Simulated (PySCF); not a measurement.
Calculation: PBE-D3(BJ)/def2-TZVP // B3LYP-D3(BJ)/def2-SVP (PySCF 2.14.0). Gas-phase values, no solvent. One relaxed conformer stands for a flexible species; it need not be the lowest. Excitations are Tamm–Dancoff values on a coarser integration grid. The basis has no diffuse functions, so Rydberg states are missing or too high.

Reference species (SMILES): `CO[SiH2][SiH2][SiH2]C(F)(F)F` (neutral, multiplicity 1).

- S1 excitation (TDA): 5.12 eV
- T1 excitation (TDA): 4.84 eV
- LUMO: -1.49 eV

After one change: the S1 excitation (TDA) increases by 0.41 eV; the T1 excitation (TDA) increases by 0.35 eV; the LUMO rises by 0.03 eV.

Problem. What was changed between the two runs? The new species is one of these.
A. `CO[Si@@H]([SiH3])[SiH2]C(F)(F)F` (C–O–Si–Si torsion 63°, Si–Si–Si–C torsion -44°)
B. `CO[Si@@H]([SiH2][SiH3])C(F)(F)F` (C–O–Si–Si torsion -180°, O–Si–Si–Si torsion 65°)
C. `CO[Si]([SiH3])([SiH3])C(F)(F)F` (C–O–Si–Si torsion 175°)
D. `CO[SiH2][Si@@H]([SiH3])C(F)(F)F` (C–O–Si–Si torsion -177°, O–Si–Si–Si torsion 25°)

Solution. B, `CO[Si@@H]([SiH2][SiH3])C(F)(F)F` (C–O–Si–Si torsion -180°, O–Si–Si–Si torsion 65°)
